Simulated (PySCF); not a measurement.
# A series of derivatives of FB(F)[SiH3]

Parent skeleton `[F:1][B:2]([F:3])[SiH3:4]`; one hydrogen on atom 4 is replaced by X. Hydrogens on one atom are averaged.

Theory: PBE0-D3(BJ)/def2-SVP structure, NMR shieldings at PBE0/pcSseg-1/GIAO, in PySCF 2.14.0 with density-fitted response routines (non-relativistic, one computed conformer, no solvent model, fast rotation and ring inversion assumed for equivalent nuclei).

Referencing at the same level of theory: CFCl3 for ¹⁹F; ¹¹B against BF3·OEt2; ²⁹Si and ¹H against TMS.

Parent (X = H): F1/F3 -9.3, B2 31.1, Si4 -115.4, H(Si4) 3.45 ppm. Effects are Δδ = δ(X) − δ(H), positive for deshielding.

Question: Give Δδ (ppm) for X = SH, NMe2, BMe2, NH2, CH3.

Answer: 
```
   X            SMILES  F1/F3    B2    Si4  H(Si4)
  SH      FB(F)[SiH2]S  -14.4  -2.2  +51.5   +1.09
NMe2  CN(C)[SiH2]B(F)F  -10.6  -0.3  +61.7   +1.21
BMe2  CB(C)[SiH2]B(F)F   +0.1  +2.2   +8.5   -0.03
 NH2      N[SiH2]B(F)F  -11.6  -0.1  +49.3   +1.27
 CH3      C[SiH2]B(F)F   -6.0  -0.1  +35.2   +0.27
```

Question: Which position responds most, and to which substituents?

Answer: Si4: from +8.5 ppm with BMe2 to +61.7 ppm with NMe2.

Unscaled 19F shifts against computed CFCl3 carry errors that often reach 10 to 50 ppm.

Cost: 6 timed runs behind this (PBE0/pcSseg-1 NMR shielding; inputs of 7 to 15 atoms) took 6.1 to 45 s of wall time each (median 19 s), on one thread of various Arm Neoverse and Intel Xeon processors. The hosts were shared with other jobs.
